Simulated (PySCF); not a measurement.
## Circular dichroism: `[C@H]1([Se@](C)=O)C=CC1`, C5H8OSe

Geometry (Å), atoms numbered from 1 in this order:
```xyz
15

C     1.970    0.204    0.303
Se    1.293   -0.454   -1.424
O     1.263    0.857   -2.343
C    -0.614   -0.688   -0.859
C    -0.857   -1.091    0.559
C    -1.459    0.055    0.875
C    -1.325    0.638   -0.506
H     1.922   -0.581    1.049
H     3.001    0.511    0.136
H     1.374    1.064    0.598
H    -1.078   -1.293   -1.642
H    -0.622   -1.996    1.089
H    -1.907    0.448    1.768
H    -2.262    0.804   -1.035
H    -0.704    1.528   -0.601
```

Method used: TDDFT LC-wPBE/def2-SVPD circular dichroism and optical rotation, one conformer, gas phase in PySCF. Geometry: GFN2-xTB.

The molecule is flexible and this is one conformer; a measurement averages over conformers. The calculation is non-relativistic, which matters for the atoms heavier than Zn.

**Question.** Assign R or S to each stereocentre.

**Answer.** Se2 S, C4 R.

**Question.** Which excitations and rotatory strengths does the calculation give?

**Answer.** Rotatory strengths R in 10⁻⁴⁰ esu² cm², velocity form and length form (origin at the centre of mass); f in length form.
| state | E (eV) | λ (nm) | f | R (velocity) | R (length) | main |
| --- | --- | --- | --- | --- | --- | --- |
| 1 | 5.57 | 222 | 0.015 | -11.1 | -11.6 | HOMO→LUMO+2 0.39, HOMO→LUMO+8 0.14 |
| 2 | 5.78 | 214 | 0.091 | +18.3 | +17.0 | HOMO→LUMO 0.29, HOMO→LUMO+1 0.20 |
| 3 | 6.30 | 197 | 0.126 | +7.0 | +8.5 | HOMO→LUMO 0.46, HOMO→LUMO+1 0.20 |
| 4 | 6.41 | 194 | 0.0006 | -3.8 | -3.1 | HOMO−1→LUMO+2 0.48, HOMO−1→LUMO+8 0.19 |
| 5 | 6.76 | 183 | 0.049 | +50.1 | +52.2 | HOMO−1→LUMO 0.42, HOMO−1→LUMO+1 0.10 |
| 6 | 7.06 | 176 | 0.004 | +6.4 | +6.2 | HOMO→LUMO+3 0.40, HOMO−1→LUMO+1 0.12 |
| 7 | 7.34 | 169 | 0.064 | -30.2 | -31.9 | HOMO→LUMO+3 0.17, HOMO−2→LUMO 0.17 |
| 8 | 7.48 | 166 | 0.048 | -33.3 | -31.0 | HOMO→LUMO+4 0.22, HOMO−1→LUMO+1 0.16 |
| 9 | 7.55 | 164 | 0.029 | -17.7 | -19.3 | HOMO→LUMO+5 0.23, HOMO→LUMO+4 0.19 |
| 10 | 7.61 | 163 | 0.011 | -21.1 | -22.3 | HOMO→LUMO+1 0.19, HOMO→LUMO+4 0.14 |
| 11 | 7.86 | 158 | 0.026 | -13.3 | -9.0 | HOMO→LUMO+6 0.12, HOMO−4→LUMO 0.12 |
| 12 | 7.89 | 157 | 0.035 | +46.8 | +43.4 | HOMO−4→LUMO 0.17, HOMO→LUMO+6 0.12 |
| 13 | 8.10 | 153 | 0.024 | +0.3 | +0.5 | HOMO→LUMO+7 0.15, HOMO→LUMO+10 0.13 |
| 14 | 8.14 | 152 | 0.031 | -8.3 | -9.5 | HOMO−1→LUMO+4 0.17, HOMO→LUMO+8 0.15 |
| 15 | 8.23 | 151 | 0.044 | -31.3 | -29.7 | HOMO−1→LUMO+3 0.19, HOMO→LUMO+5 0.12 |
| 16 | 8.36 | 148 | 0.045 | +47.3 | +46.4 | HOMO−1→LUMO+5 0.25, HOMO→LUMO+7 0.16 |

Among the states computed, the strongest CD band (largest |R|) is state 5. The largest dissymmetry factor in size, g = 4R/(D+G), with D and G the electric and magnetic dipole strengths, is -0.13 for state 4 (velocity form, f = 0.0003), among bands with |R| over 0.5. The mirror image has the same energies and oscillator strengths and all R with the opposite sign.

The PySCF run behind this (15 atoms in its input) took 2.1 min (wall time) on one thread of Arm Neoverse V1, with a peak memory of 0.98 GiB. The host was shared, so the time is rough.
